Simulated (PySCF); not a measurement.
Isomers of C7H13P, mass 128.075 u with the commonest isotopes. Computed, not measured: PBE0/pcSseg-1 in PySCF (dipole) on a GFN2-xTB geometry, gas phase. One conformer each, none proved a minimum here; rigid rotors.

Question: Order these by out-of-plane moment Σ m c² = (Ia + Ib − Ic)/2, smallest first.
A. `[CH3:1][CH2:2][P:3]1[CH2:4][CH:5]=[C:6]([CH3:7])[CH2:8]1` with C1–C2–P3–C4 -174°, C2–P3–C4–C5 81°, P3–C4–C5–C6 13°, C5–C6–C8–P3 -14°, C2–P3–C8–C6 -79°
B. `[CH2:1]=[CH:2][CH2:3][P@@:4](=[CH2:5])([CH3:6])[CH:7]=[CH2:8]` with C1–C2–C3–P4 99°, C2–C3–P4–C5 -176°, C3–P4–C7–C8 148°
C. `[CH:1]#[C:2][CH2:3][P:4]([CH3:5])[CH2:6][CH2:7][CH3:8]` with C2–C3–P4–C5 69°, C3–P4–C6–C7 -176°, P4–C6–C7–C8 -176°
D. `[CH3:1][CH2:2][C:3]1=[CH:4][P:5]([CH3:6])[CH2:7][CH2:8]1` with C1–C2–C3–C4 0°, C3–C4–P5–C6 89°, C4–P5–C7–C8 18°, P5–C7–C8–C3 -21°, C2–C3–C8–C7 -166°

Answer: C (27.00 u·Å²), D (45.92 u·Å²), A (57.07 u·Å²), B (68.14 u·Å²).

Question: Order these by dipole moment, smallest first.
A. `[CH3:1][CH2:2][C:3]1=[CH:4][P:5]([CH3:6])[CH2:7][CH2:8]1` with C1–C2–C3–C4 0°, C3–C4–P5–C6 89°, C4–P5–C7–C8 18°, P5–C7–C8–C3 -21°, C2–C3–C8–C7 -166°
B. `[CH3:1][CH2:2][P:3]1[CH2:4][CH:5]=[C:6]([CH3:7])[CH2:8]1` with C1–C2–P3–C4 -174°, C2–P3–C4–C5 81°, P3–C4–C5–C6 13°, C5–C6–C8–P3 -14°, C2–P3–C8–C6 -79°
C. `[CH:1]#[C:2][CH2:3][P:4]([CH3:5])[CH2:6][CH2:7][CH3:8]` with C2–C3–P4–C5 69°, C3–P4–C6–C7 -176°, P4–C6–C7–C8 -176°
D. `[CH2:1]=[CH:2][CH2:3][P@@:4](=[CH2:5])([CH3:6])[CH:7]=[CH2:8]` with C1–C2–C3–P4 99°, C2–C3–P4–C5 -176°, C3–P4–C7–C8 148°

Answer: B (1.46 D), C (1.61 D), A (1.97 D), D (2.62 D).

Question: Order these by rotational constant C, smallest first.
A. `[CH3:1][CH2:2][P:3]1[CH2:4][CH:5]=[C:6]([CH3:7])[CH2:8]1` with C1–C2–P3–C4 -174°, C2–P3–C4–C5 81°, P3–C4–C5–C6 13°, C5–C6–C8–P3 -14°, C2–P3–C8–C6 -79°
B. `[CH2:1]=[CH:2][CH2:3][P@@:4](=[CH2:5])([CH3:6])[CH:7]=[CH2:8]` with C1–C2–C3–P4 99°, C2–C3–P4–C5 -176°, C3–P4–C7–C8 148°
C. `[CH3:1][CH2:2][C:3]1=[CH:4][P:5]([CH3:6])[CH2:7][CH2:8]1` with C1–C2–C3–C4 0°, C3–C4–P5–C6 89°, C4–P5–C7–C8 18°, P5–C7–C8–C3 -21°, C2–C3–C8–C7 -166°
D. `[CH:1]#[C:2][CH2:3][P:4]([CH3:5])[CH2:6][CH2:7][CH3:8]` with C2–C3–P4–C5 69°, C3–P4–C6–C7 -176°, P4–C6–C7–C8 -176°

Answer: D (666.9 MHz), C (944.3 MHz), B (1002 MHz), A (1042 MHz).

```json
{"SMILES": "CCC1=CP(C)CC1", "point group": "C1", "Ia (u·Å²)": "163.42", "Ib (u·Å²)": "463.58", "Ic (u·Å²)": "535.17", "κ": "-0.86", "μa (D)": "1.22", "μb (D)": "0.90", "μc (D)": "1.25"}
{"SMILES": "C#CCP(C)CCC", "point group": "C1", "Ia (u·Å²)": "104.73", "Ib (u·Å²)": "707.12", "Ic (u·Å²)": "757.86", "κ": "-0.98", "μa (D)": "1.10", "μb (D)": "0.01", "μc (D)": "1.18"}
{"SMILES": "C=CC[P@@](=C)(C)C=C", "point group": "C1", "Ia (u·Å²)": "194.91", "Ib (u·Å²)": "445.61", "Ic (u·Å²)": "504.25", "κ": "-0.83", "μa (D)": "2.09", "μb (D)": "1.51", "μc (D)": "0.48"}
{"SMILES": "CCP1CC=C(C)C1", "point group": "C1", "Ia (u·Å²)": "194.28", "Ib (u·Å²)": "404.70", "Ic (u·Å²)": "484.84", "κ": "-0.74", "μa (D)": "0.87", "μb (D)": "0.72", "μc (D)": "0.92"}
```

Cost: 4 timed runs behind this (PBE0/pcSseg-1 NMR shielding; inputs of 21 atoms) took 29 s to 1.9 min of wall time each, on one thread of Arm Neoverse V1 or Arm Neoverse V2 (where recorded). Some hosts were shared with other jobs, which can slow a run.
